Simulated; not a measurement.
A set of 12 reactions (group exchange), with CCSD(T)/CBS values in kJ/mol:

```tsv
reaction	ΔE
`C#CC=C` + `[SiH3][GaH2]` → `C#C[SiH2][GaH2]` + `C=C`	-41.2
`N=[CH][AlH][OH]` + `C[SiH3]` → `N=[CH][AlH][CH2][SiH3]` + H₂O	127.8
`[CH3][Al]([Cl])[BH]O` + `CC(C)C(C)S` → `[CH3][Al]([Cl])[BH]S` + `CC(C)C(C)O`	51.0
`C[CH2][Al]([CH2]C)[CH2]C` + `CCCCCCCC#N` → `C[CH2][AlH][CH2]C` + `CCCCCCCCCC#N`	45.1
`N=C[SiH2][SiH2]N` + `[SH][GeH3]` → `N=[CH][GeH2][SH]` + `N[SiH2][SiH3]`	12.9
`[CH3][Al]([Cl])[BH]O` + `CC(C)I` → `[CH3][Al]([Cl])[I]` + `CC(C)BO`	-218.4
`CNC(C)=S` + `[BH2][GeH2][F]` → `C[BH][GeH2][F]` + `CC(N)=S`	-78.9
`SCBCl` + `C[SiH3]` → `C[SiH2]BCl` + CH₃SH	25.3
`BC(F)([SiH3])[SiH3]` + SiH₄ → `FC([SiH3])([SiH3])[SiH3]` + BH₃	47.8
`[GeH3][Al]1[CH]=[CH]1` + `CCl` → `Cl[CH2][Al]1[CH]=[CH]1` + GeH₄	49.5
`C[CH](C)[GaH][CH](C)C` + `[SbH3]` → `C[CH](C)[SbH2]` + `C[CH](C)[GaH2]`	2.8
`O[SiH2][AlH][SiH3]` + `O[CH2][GeH3]` → `O[CH]([SiH3])[GeH3]` + `O[SiH2][AlH2]`	17.2
```

Computed with an electronic-structure code on PBE0-D4/def2-TZVP structures; ΔE is electronic, products minus reactants. CCSD(T)/CBS adds triple-zeta CCSD(T) − MP2 to the extrapolated MP2 energy (def2 sets, frozen cores). This one scheme is used for every species. DFT in def2-TZVPP. B3LYP here is the variant with VWN-RPA as its local correlation; programs differ in this. def2 core potentials past Kr. For Ga, Ge, I, Sb outer-core shells are correlated without core-valence functions, which leaves a few kJ/mol of doubt a bond. Scalar relativity is left out up to krypton. Each species was taken in one conformer, which may not be the lowest. Close contacts that the SMILES don't draw, and that count in the energies: Al···Cl 2.78 Å in `Cl[CH2][Al]1[CH]=[CH]1`.

(1) Give the mean, mean absolute and largest difference (level minus CCSD(T)/CBS, kJ/mol) for: PBE-D4, B3LYP-D4, ωB97X-V, ωB97M-V, B2PLYP, PBE, r2SCAN, PBE0, B3LYP, HF/def2-TZVPP, MP2/def2-TZVPP, MP2/def2-QZVPP, SCS-MP2/def2-QZVPP, CCSD/CBS(def2). (An estimate is asked.)

The largest T1 diagnostic in the set is 0.016, for `CC(N)=S` (customary mark 0.02).

CCSD(T)/CBS is a level of theory with its own doubt, and the functionals carry their triple-zeta basis error, so these figures describe this set and don't rank the functionals.

Results:

(1) The calculation gave: 
| level | mean | mean absolute | largest |
| --- | --- | --- | --- |
| PBE-D4 | 3.2 | 6.8 | 14.7 |
| B3LYP-D4 | 2.3 | 2.7 | 8.0 |
| ωB97X-V | 0.6 | 2.4 | 5.3 |
| ωB97M-V | -0.3 | 3.4 | -6.9 |
| B2PLYP | 2.7 | 3.5 | 11.9 |
| PBE | 4.8 | 8.4 | 17.0 |
| r2SCAN | 1.9 | 5.9 | 11.0 |
| PBE0 | 3.3 | 6.3 | 14.8 |
| B3LYP | 4.8 | 6.2 | 17.8 |
| HF/def2-TZVPP | 1.9 | 6.4 | 19.0 |
| MP2/def2-TZVPP | -0.6 | 3.5 | -8.6 |
| MP2/def2-QZVPP | -0.9 | 3.5 | -8.7 |
| SCS-MP2/def2-QZVPP | -0.1 | 3.6 | 6.5 |
| CCSD/CBS(def2) | 0.2 | 1.2 | -3.3 |

Wall-clock times of runs on species here (3 to 30 atoms): PBE-D4/def2-TZVPP single point (46 runs), 0.25 to 23 s each on 2 to 5 threads, plus one NVIDIA H100 GPU for 7 of the runs; B3LYP-D4/def2-TZVPP single point (46 runs), 0.25 to 32 s each on 2 to 5 threads, plus one NVIDIA H100 GPU for 7 of the runs; B97M-V/def2-TZVPP single point (35 runs), 0.55 to 75 s each on 2 to 5 threads, plus one NVIDIA H100 GPU for 5 of the runs; CCSD(T)/def2-QZVPP single point (9 runs), 1.4 to 33 s each on 2 to 4 threads, plus one NVIDIA H100 GPU for 2 of the runs; PBE0-D4/def2-TZVP relaxation (46 runs), 0.8 s to 3.3 min each on 2 to 5 threads, plus one NVIDIA H100 GPU for 7 of the runs; PBE0-D4/def2-TZVP vibrational analysis (29 runs), 0.8 s to 5 min each on 2 to 4 threads. They ran on various AMD EPYC, Arm Neoverse and Intel Xeon processors (where recorded). Some hosts and some GPUs were shared with other jobs. The program was a development build.
